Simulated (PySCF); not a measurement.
A geometry optimisation, step by step.

Zr(C5H4CN)Cl3, C₆H₄Cl₃NZr (singlet state).
Bonds: Zr1–C2, Zr1–C5, Zr1–C6, Zr1–C7, Zr1–C8, Zr1–Cl13, Zr1–Cl14, Zr1–Cl15, C2–C3, C2–C5, C2–C8, C3–N4, C5–C6, C6–C7, C7–C8. Hydrogens: H9 on C5; H10 on C6; H11 on C7; H12 on C8.

Method: PySCF, PBE0-D3(BJ)/def2-SVP geometry optimisation, gas phase, def2 core potentials past Kr; density fitting, grid level 1; the optimiser is geomeTRIC in internal coordinates, started from a GFN2-xTB structure with every atom displaced at random (about 0.03 Å). 8 of its 11 geometries are shown. The frame can shift and turn from step to step; on so coarse a grid that alone can change the energy by a few meV, and forces under 0.02 eV/Å are noise.

Step 0: E = -46592.6843 eV, largest atomic force 8.806 eV/Å
```
atom  x, y, z in Å  |  force x, y, z in eV/Å
Zr1    -0.053    0.106   -1.365   -3.361   1.664  -0.878
C2      0.482   -0.781    0.726   -0.055   1.830   0.543
C3      1.213   -1.954    0.672    5.913  -6.510   0.442
N4      2.000   -2.901    0.699   -4.698   5.262  -0.301
C5     -0.939   -0.718    0.713    0.137   2.367   1.306
C6     -1.302    0.679    0.752    2.032  -1.438   0.475
C7     -0.072    1.439    0.765   -1.025  -0.477   0.612
C8      1.052    0.589    0.736   -2.715  -1.678   0.691
H9     -1.604   -1.531    0.904   -0.475  -0.754  -0.393
H10    -2.305    1.044    0.905   -0.342   0.327  -0.342
H11    -0.081    2.513    0.911    0.241   0.285  -0.355
H12     2.068    0.848    0.879    1.167   0.212  -0.197
Cl13    1.822    0.248   -2.441    3.597   0.227  -1.630
Cl14   -1.191    1.940   -2.385    0.146  -0.136   0.332
Cl15   -1.123   -1.600   -2.427   -0.562  -1.181  -0.302
```

Step 1: E = -46593.7448 eV, largest atomic force 1.506 eV/Å
```
atom  x, y, z in Å  |  force x, y, z in eV/Å
Zr1    -0.067    0.123   -1.423   -0.411   0.520  -1.353
C2      0.475   -0.782    0.763    0.029   0.392   0.001
C3      1.265   -1.959    0.722   -0.254   0.754   0.237
N4      1.991   -2.853    0.729    0.472  -0.876  -0.081
C5     -0.946   -0.700    0.750   -0.075  -0.076   0.618
C6     -1.290    0.666    0.769   -0.072  -0.222   0.315
C7     -0.103    1.439    0.794   -0.379  -0.050   0.149
C8      0.990    0.561    0.777    0.276  -0.404   0.458
H9     -1.626   -1.538    0.898   -0.006  -0.027  -0.416
H10    -2.305    1.044    0.883   -0.031   0.089  -0.315
H11    -0.096    2.524    0.906    0.202  -0.035  -0.279
H12     2.040    0.819    0.908    0.029   0.016  -0.308
Cl13    2.001    0.289   -2.546   -0.084  -0.036   0.367
Cl14   -1.199    1.960   -2.381    0.122  -0.147   0.210
Cl15   -1.163   -1.668   -2.504    0.182   0.102   0.396
```

Step 3: E = -46593.9604 eV, largest atomic force 0.511 eV/Å
```
atom  x, y, z in Å  |  force x, y, z in eV/Å
Zr1    -0.043    0.167   -1.432   -0.030   0.380   0.172
C2      0.468   -0.766    0.829    0.072  -0.486  -0.142
C3      1.263   -1.956    0.833   -0.104   0.083   0.012
N4      1.897   -2.927    0.815   -0.048   0.096   0.035
C5     -0.958   -0.720    0.759    0.141   0.114   0.019
C6     -1.324    0.639    0.725   -0.040   0.083  -0.075
C7     -0.147    1.435    0.767    0.168  -0.276   0.003
C8      0.964    0.566    0.836    0.049   0.249   0.005
H9     -1.619   -1.585    0.736    0.003   0.025  -0.005
H10    -2.340    1.028    0.663   -0.019  -0.037  -0.039
H11    -0.098    2.522    0.740   -0.061   0.013  -0.013
H12     2.016    0.845    0.876   -0.036   0.006   0.008
Cl13    2.116    0.359   -2.340   -0.002  -0.112   0.149
Cl14   -1.167    2.001   -2.353   -0.022   0.049  -0.082
Cl15   -1.061   -1.684   -2.410   -0.070  -0.187  -0.047
```

Step 4: E = -46593.9778 eV, largest atomic force 0.323 eV/Å
```
atom  x, y, z in Å  |  force x, y, z in eV/Å
Zr1    -0.025    0.176   -1.429   -0.147   0.238   0.161
C2      0.453   -0.770    0.840    0.055  -0.193  -0.101
C3      1.237   -1.962    0.862   -0.096  -0.045  -0.012
N4      1.855   -2.944    0.855   -0.019   0.102   0.043
C5     -0.971   -0.707    0.750    0.042  -0.044  -0.078
C6     -1.335    0.652    0.696    0.129   0.023  -0.075
C7     -0.148    1.430    0.758    0.189   0.012  -0.015
C8      0.959    0.560    0.852   -0.097   0.106  -0.060
H9     -1.636   -1.567    0.696   -0.017  -0.010   0.043
H10    -2.345    1.047    0.593   -0.001  -0.042   0.012
H11    -0.087    2.516    0.710   -0.064   0.034   0.020
H12     2.012    0.836    0.890   -0.017   0.011   0.054
Cl13    2.163    0.328   -2.258    0.035  -0.106   0.083
Cl14   -1.121    2.021   -2.374    0.021  -0.019  -0.053
Cl15   -1.043   -1.692   -2.398   -0.013  -0.065  -0.024
```

Step 6: E = -46593.9947 eV, largest atomic force 0.163 eV/Å
```
atom  x, y, z in Å  |  force x, y, z in eV/Å
Zr1     0.003    0.182   -1.428   -0.158   0.021  -0.035
C2      0.414   -0.776    0.842    0.036   0.134   0.001
C3      1.167   -1.981    0.909    0.010  -0.069   0.006
N4      1.778   -2.965    0.954    0.014  -0.007   0.024
C5     -1.003   -0.678    0.718   -0.009  -0.052  -0.068
C6     -1.330    0.689    0.642    0.025  -0.023  -0.001
C7     -0.129    1.442    0.738   -0.003   0.075  -0.013
C8      0.950    0.548    0.867   -0.006  -0.077  -0.031
H9     -1.687   -1.522    0.654   -0.013   0.001   0.029
H10    -2.331    1.098    0.507    0.002   0.006   0.019
H11    -0.054    2.527    0.688    0.000  -0.002   0.019
H12     2.006    0.800    0.936    0.008   0.000   0.041
Cl13    2.230    0.214   -2.148    0.044  -0.031  -0.007
Cl14   -1.016    2.037   -2.438    0.003  -0.025   0.007
Cl15   -1.031   -1.691   -2.397    0.045   0.048   0.013
```

Step 7: E = -46593.9964 eV, largest atomic force 0.074 eV/Å
```
atom  x, y, z in Å  |  force x, y, z in eV/Å
Zr1    -0.003    0.186   -1.435   -0.045   0.039  -0.043
C2      0.413   -0.777    0.834    0.016  -0.006   0.004
C3      1.161   -1.986    0.914    0.011   0.016   0.015
N4      1.773   -2.968    0.984   -0.001  -0.017   0.004
C5     -1.003   -0.676    0.708    0.013  -0.003  -0.011
C6     -1.325    0.693    0.639   -0.015  -0.012   0.015
C7     -0.122    1.443    0.737   -0.034  -0.006  -0.003
C8      0.953    0.543    0.862    0.035  -0.010   0.005
H9     -1.693   -1.516    0.655    0.000   0.004   0.001
H10    -2.326    1.105    0.516    0.004   0.013  -0.004
H11    -0.047    2.530    0.699    0.018  -0.004  -0.001
H12     2.010    0.789    0.945   -0.002   0.001   0.005
Cl13    2.228    0.194   -2.158   -0.006  -0.010   0.010
Cl14   -1.016    2.041   -2.446   -0.006  -0.002   0.003
Cl15   -1.036   -1.678   -2.409    0.013  -0.002  -0.001
```

Step 9: E = -46593.9971 eV, largest atomic force 0.034 eV/Å
```
atom  x, y, z in Å  |  force x, y, z in eV/Å
Zr1    -0.015    0.196   -1.441   -0.003   0.016   0.012
C2      0.420   -0.780    0.827    0.003  -0.033  -0.006
C3      1.166   -1.989    0.918    0.001   0.010   0.005
N4      1.773   -2.973    1.003   -0.005   0.005  -0.005
C5     -0.998   -0.679    0.704    0.003   0.009   0.005
C6     -1.321    0.690    0.643    0.003   0.000   0.002
C7     -0.118    1.440    0.738    0.007  -0.013   0.003
C8      0.959    0.540    0.856   -0.004   0.012   0.001
H9     -1.687   -1.520    0.652    0.003  -0.001   0.000
H10    -2.322    1.104    0.525    0.001  -0.003  -0.004
H11    -0.041    2.526    0.705    0.002   0.000  -0.003
H12     2.015    0.787    0.941   -0.001   0.002  -0.004
Cl13    2.215    0.198   -2.167   -0.009   0.003   0.002
Cl14   -1.037    2.052   -2.442    0.002   0.002  -0.007
Cl15   -1.041   -1.669   -2.419   -0.003  -0.008  -0.002
```

Step 10: E = -46593.9972 eV, largest atomic force under 0.02 eV/Å
```
atom  x, y, z in Å  |  force x, y, z in eV/Å
Zr1    -0.019    0.198   -1.441   -0.006   0.007   0.013
C2      0.422   -0.780    0.826    0.001  -0.011  -0.005
C3      1.169   -1.989    0.916   -0.003   0.003   0.001
N4      1.776   -2.973    1.000    0.001   0.001  -0.003
C5     -0.995   -0.681    0.706   -0.002   0.003   0.004
C6     -1.320    0.688    0.646    0.006   0.001   0.000
C7     -0.117    1.439    0.739    0.011  -0.005   0.003
C8      0.960    0.540    0.855   -0.006   0.005  -0.001
H9     -1.684   -1.522    0.654    0.001  -0.001   0.001
H10    -2.321    1.102    0.530   -0.001  -0.004  -0.001
H11    -0.040    2.525    0.706   -0.002   0.001  -0.002
H12     2.017    0.788    0.937    0.000   0.001  -0.003
Cl13    2.209    0.202   -2.170   -0.002   0.002   0.000
Cl14   -1.044    2.054   -2.440    0.004   0.001  -0.007
Cl15   -1.044   -1.668   -2.419   -0.002  -0.004   0.001
```

Task: Summarise the path.

Result: The energy falls by 126.68 kJ/mol from step 0 to step 10; nine tenths of that is first reached at step 3. It falls at every step. The largest force goes from 8.806 to under 0.02 eV/Å. Among the bonds Zr1–Cl13 changes most, from 2.166 to 2.344 Å; the atoms move by 0.129 Å rms after alignment.

Task: Follow the three bonds and two angles with the largest change from start to end.

Result: 
```
step  E above end (kJ/mol)  largest force (eV/Å)  Zr1–Cl13 (Å)  Zr1–C2 (Å)  Zr1–C5 (Å)  Zr1–C6–H10 (°)  Zr1–C7–H11 (°)
   0                126.68                 8.806         2.166       2.333       2.405           131.0           129.8
   1                 24.35                 1.506         2.359       2.427       2.484           127.4           126.5
   2                 13.51                 0.776         2.360       2.453       2.503           124.8           123.9
   3                  3.55                 0.511         2.350       2.499       2.535           119.1           118.4
   4                  1.87                 0.323         2.344       2.504       2.535           117.8           117.1
   5                  0.67                 0.232         2.338       2.502       2.527           116.8           116.5
   6                  0.24                 0.163         2.341       2.498       2.521           117.4           117.2
   7                  0.08                 0.074         2.345       2.499       2.517           117.8           117.8
   8                  0.04                 0.042         2.345       2.503       2.517           117.8           117.8
   9                  0.01                 0.034         2.345       2.507       2.517           117.6           117.7
  10                  0.00            under 0.02         2.344       2.509       2.517           117.5           117.6
```

What follows is the cost of the whole optimisation. The run took 5.3 min on one thread, Intel Xeon Platinum 8375C at 2.90 GHz (x86_64), shared host, and the process peaked at 1.2 GiB of memory.
